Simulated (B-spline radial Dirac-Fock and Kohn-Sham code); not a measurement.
**Levels of muonic ¹⁵²Sm**

Nucleus: ¹⁵²Sm, Gaussian distribution, rms radius 5.0819 fm (measured, Angeli and Marinova 2013).

The computed values come from an atomic code on a B-spline grid: the Dirac equation of a negative muon with reduced mass in the field of a spherical finite nucleus, with the Uehling potential to all orders; nuclear polarisation, deformation, hyperfine structure, self-energy, higher-order vacuum polarisation, relativistic recoil and electron screening are left out. For strongly deformed nuclei the low levels mix with nuclear rotations, which this model lacks.

```
level  binding (keV)  point nucleus, no QED (keV)  vacuum polarisation (keV)  ⟨r⟩ (fm)
1s1/2           7245                        11420                     48.921       9.1
2s1/2           2253                         2896                     11.945      29.5
2p1/2           2787                         2896                     17.467      19.9
2p3/2           2698                         2737                     16.084      20.8
3s1/2           1070                         1269                      4.305      62.3
3p1/2           1232                         1269                      5.601      50.2
3p3/2           1208                         1222                      5.281      51.3
3d3/2           1226                         1222                      4.880      42.1
3d5/2           1212                         1208                      4.684      42.8
```

Q: By how much does the finite nuclear size lower the 1s binding energy?

A: By 4228 keV, 37.01 % of the point-nucleus value (point value plus vacuum polarisation less the binding energy). The 1s orbit has ⟨r⟩ = 9.1 fm.
